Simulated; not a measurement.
## Which method gave which barrier?

Saddle point of C4H12OSi, closed shell (CH₆Si ([CH3][SiH3]) + C₃H₆O (CC(C)=O) → C₄H₁₂OSi (CC(C)(C)O[SiH3]); bonds formed: Si1–O6, C2–C7; bonds broken: Si1–C2), PBE0-D4/def2-TZVP structure:

```
atom    x (Å)    y (Å)    z (Å)
 Si1  -1.7264  -0.2993   0.8011
  C2   0.3183  -0.4997   1.2304
  H3  -2.4520   0.9605   1.1289
  H4  -2.3336  -1.4030   0.0047
  H5  -1.8539  -0.9506   2.1710
  O6  -1.1847   0.5324  -0.7801
  C7   0.0879   0.3176  -0.6377
  C8   0.9318   1.5522  -0.4763
  C9   0.6723  -0.8007  -1.4576
 H10   1.3504  -0.3761   0.9016
 H11   0.2358   0.0879   2.1496
 H12   0.2089  -1.5653   1.4495
 H13   0.5470   2.1778   0.3281
 H14   1.9895   1.3412  -0.3198
 H15   0.8160   2.1130  -1.4097
 H16   0.5980  -0.4754  -2.5008
 H17   1.7174  -1.0056  -1.2276
 H18   0.0771  -1.7072  -1.3552
```

Basis: def2-TZVPP, with def2-QZVPP for the basis limit; cores frozen in the correlated methods. Extrapolation: Hartree–Fock as exp(−7.88 √X), correlation as X^−2.97. Four methods, as single points on the PBE0-D4 structures, gave these electronic barriers from the start structure: 176.6, 223.3, 244.1, 313.3 kJ/mol.

Task: The methods were, in alphabetical order, CCSD(T), HF, r2SCAN-D4, SPW92. Which gave which? (A judgement: the text doesn't fix the answer.)

Result: By the calculation: SPW92 176.6; r2SCAN-D4 223.3; CCSD(T) 244.1; HF 313.3 kJ/mol. For comparison, CCSD(T) at an estimated basis limit (MP2 extrapolated from triple and quadruple zeta, plus CCSD(T) − MP2 in triple zeta) gives 239.8 kJ/mol.

No T1 diagnostic of these runs exceeds 0.014.

Labels in which every atom is bracketed show which atoms are joined, not bond orders.

For scale, one of the runs: CCSD(T)/def2-TZVPP, 365 basis functions, launched by `dft run in.yaml --threads 4 --pin off --events-out ev --progress --plain --max-ram 46080MiB --backend cuda --devices 0, --max-vram 37GiB`. Hardware: 4 CPU threads of an AMD EPYC 7R13 and a share of one NVIDIA H100, shared host. Wall time 8.5 s; peak host memory 0.85 GiB.
